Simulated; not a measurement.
Harmonic frequencies (cm⁻¹) at PBE0-D4/def2-TZVP from the program: 128, 222, 230, 322, 420, 507, 517, 651, 700, 701, 797, 930, 1039, 1410, 1674, 2702, 3128, 3205.

**Question.** Which molecule is it?
A. `C1CSC1`
B. `F[CH2][InH][I]`
C. `NCB(O)Cl`
D. `C=[C]1[Zn][BH][Se]1`

**Answer.** D.

Wall times of runs on species here: PBE0-D4/def2-TZVP vibrational analysis (4 runs), 51 s to 2.6 min each. They ran on 2 to 4 threads of various AMD EPYC and Arm Neoverse processors (where recorded), plus one NVIDIA H100 GPU for one of the runs. Some shared hosts and GPUs; development build.
